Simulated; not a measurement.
A set of 12 reactions (ligand exchange), with CCSD(T)/CBS values in kJ/mol:

```csv
reaction,ΔE
`BC(F)Br` + `CB[SiH2]S` → `BS[SiH2]BC` + `FCBr`,-69.2
`[F][GeH2][F]` + `[CH3][Zn][TeH]` → `[CH3][Zn][Te][GeH2][F]` + H–F,-25.9
`C[O][Ti]([O]C)([O]C)[O]C` + `O[Si](O)(O)O` → `C[O][Ti]([O]C)([O]C)[O][Si](O)(O)O` + CH₃OH,-22.7
`BC([SiH3])[SiH2]Cl` + `N[Si](F)(F)Cl` → `F[Si](F)(Cl)N[SiH2]Cl` + `BC[SiH3]`,-44.0
`[F][Ge][N]([SiH3])[SiH3]` + CH₃OH → `C[O][Ge][F]` + `[SiH3]N[SiH3]`,-14.0
`CN(C)[SiH]` + `O[SiH3]` → `[SiH]O[SiH3]` + `CNC`,-8.4
`[SiH3][CH2][GeH2][SH]` + PH₃ → `[SiH3][CH2][GeH2][PH2]` + H₂S,22.0
`C[S][Mg][Cl]` + CH₃SH → `C[S][Mg][S]C` + HCl,84.7
`B[SiH](F)Cl` + `S[CH2][GeH3]` → `BS[CH2][GeH3]` + `F[SiH2]Cl`,-132.8
`CO[SiH](F)O[SiH2]Cl` + `BNCC` → `BN(CC)[SiH2]Cl` + `CO[SiH](O)F`,69.1
`F[Si](F)(Cl)O[SiH3]` + HCl → `F[Si](F)(Cl)Cl` + `O[SiH3]`,41.9
`[AlH2][SiH]1C[SiH2]N1` + HCl → `Cl[SiH]1C[SiH2]N1` + `[AlH3]`,-124.2
```

Gas-phase electronic energies from the program, PBE0-D4/def2-TZVP geometries. CCSD(T)/CBS is the MP2 limit (def2-TZVPP, def2-QZVPP) plus CCSD(T) − MP2 in def2-TZVPP, frozen cores. This one scheme is used for every species. Functionals use def2-TZVPP. B3LYP here is the variant with VWN-RPA as its local correlation; programs differ in this. Elements past krypton have def2 core potentials. For Br, Ge, Mg, Te, Ti outer-core shells are correlated without core-valence functions, which leaves a few kJ/mol of doubt a bond. Scalar relativity is left out up to krypton. One conformer a species, not always the lowest. Close contacts that the SMILES don't draw, and that count in the energies: Br···B 2.28 Å in `BC(F)Br`.

Task: Give the mean, mean absolute and largest difference (level minus CCSD(T)/CBS, kJ/mol) for: PBE-D4, PBE0-D4, ωB97M-V, r2SCAN, PBE0, B3LYP, HF/def2-TZVPP, SCS-MP2/def2-TZVPP, CCSD/def2-TZVPP, CCSD(T)/def2-TZVPP, HF/def2-QZVPP, MP2/def2-QZVPP, HF/CBS(def2), MP2/CBS(def2). (Best estimate.)

Result: the program gave:
```csv
level,mean,mean absolute,largest
PBE-D4,1.2,6.3,-15.1
PBE0-D4,1.0,3.0,9.0
ωB97M-V,-0.3,4.0,-9.5
r2SCAN,1.6,4.8,11.7
PBE0,1.6,4.8,-10.7
B3LYP,1.6,7.6,25.3
HF/def2-TZVPP,1.6,16.4,34.8
SCS-MP2/def2-TZVPP,0.1,3.9,14.4
CCSD/def2-TZVPP,1.5,3.8,14.8
CCSD(T)/def2-TZVPP,1.1,1.9,10.6
HF/def2-QZVPP,1.8,17.3,37.9
MP2/def2-QZVPP,-1.6,3.3,-10.6
HF/CBS(def2),1.9,17.4,38.3
MP2/CBS(def2),-2.2,4.2,-11.8
```

The largest T1 diagnostic in the set is 0.021, for `C[O][Ti]([O]C)([O]C)[O]C` (customary mark 0.02).

CCSD(T)/CBS is a level of theory with its own doubt, and the functionals carry their triple-zeta basis error, so these figures describe this set and don't rank the functionals.

Wall-clock times of runs on species here (2 to 24 atoms): PBE-D4/def2-TZVPP single point (44 runs), 0.2 to 5.5 s each on 2 to 11 threads, plus one NVIDIA H100 GPU for 6 of the runs; wB97M-V/def2-TZVPP single point (44 runs), 0.55 to 74 s each on 2 to 11 threads, plus one NVIDIA H100 GPU for 6 of the runs; MP2/def2-QZVPP single point (29 runs), 4.2 to 50 s each on 2 to 11 threads, plus one NVIDIA H100 GPU for 4 of the runs; PBE0-D4/def2-TZVP vibrational analysis (34 runs), 1.2 s to 4.1 min each on 2 to 8 threads, plus one NVIDIA H100 GPU for 3 of the runs. They ran on various AMD EPYC, Arm Neoverse and Intel Xeon processors (where recorded). Some hosts and some GPUs were shared, so the times are rough. The program was a development build.
